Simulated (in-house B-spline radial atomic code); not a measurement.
# Cm: [Rn] 5f7 6d1 7s2

Computed with a B-spline radial code for spherical atoms: Dirac-Kohn-Sham LDA PW92, spherical fractional occupations, Fermi nucleus of rms radius 5.81532 fm.

Effective charges: Z_r = [3n² - l(l+1)]/(2<r>) from the radius, Z_e = n√(-2ε) from the energy, and Slater's rules. Values are occupation-weighted means over j. An effective charge above Z reflects the relativistic contraction of the inner shells.

| shell | electrons | ε (eV) | <r> (bohr) | Z_r | Z_e | Slater |
| --- | --- | --- | --- | --- | --- | --- |
| 1s | 2 | -128270 | 0.01282 | 117.02 | 97.10 | 95.70 |
| 2s | 2 | -24357 | 0.05293 | 113.35 | 84.62 | 91.85 |
| 2p | 6 | -20403 | 0.04975 | 100.51 | 77.45 | 91.85 |
| 3s | 2 | -6234.9 | 0.1381 | 97.77 | 64.22 | 84.75 |
| 3p | 6 | -5127.8 | 0.1422 | 87.93 | 58.24 | 84.75 |
| 3d | 10 | -4034.7 | 0.1312 | 80.05 | 51.66 | 74.85 |
| 4s | 2 | -1629.5 | 0.2989 | 80.29 | 43.77 | 68.25 |
| 4p | 6 | -1262.3 | 0.3214 | 71.56 | 38.53 | 68.25 |
| 4d | 10 | -858.52 | 0.3355 | 62.60 | 31.77 | 56.85 |
| 4f | 14 | -468.12 | 0.3281 | 54.86 | 23.46 | 45.45 |
| 5s | 2 | -371.67 | 0.6138 | 61.10 | 26.13 | 38.35 |
| 5p | 6 | -253.42 | 0.688 | 53.05 | 21.58 | 38.35 |
| 5d | 10 | -120.43 | 0.806 | 42.80 | 14.88 | 24.85 |
| 6s | 2 | -55.78 | 1.347 | 40.08 | 12.15 | 12.30 |
| 6p | 6 | -27.288 | 1.673 | 31.67 | 8.50 | 12.30 |
| 5f | 7 | -6.7707 | 1.239 | 25.42 | 3.53 | 15.90 |
| 7s | 2 | -4.6987 | 3.801 | 19.34 | 4.11 | 3.00 |
| 6d | 1 | -2.2163 | 3.176 | 16.06 | 2.42 | 3.00 |

The least bound orbital is 6d5/2 at -1.983 eV, while the most diffuse is 7s1/2 (<r> = 3.801 bohr against 3.284 bohr): energy order and size order differ. The part-filled 5f shell lies below the filled 7s shell in orbital energy.

Spin-orbit splittings of the orbital energies (j = l + 1/2 above j = l - 1/2 when positive): 2p 4734 eV, 3p 1103 eV, 3d 218.4 eV, 4p 294 eV, 4d 53.29 eV, 4f 14.39 eV, 5p 73.71 eV, 5d 11.01 eV, 6p 11.95 eV, 5f 1.399 eV, 6d 0.5824 eV.

For the 1s electron the small component carries 14 % of the norm, the zero-frequency Breit interaction raises the level by 593.5 eV, self-energy by 416.9 eV, and vacuum polarisation lowers it by 110.9 eV.

The run behind this took 3.6 s of wall time on one thread (processor not recorded).
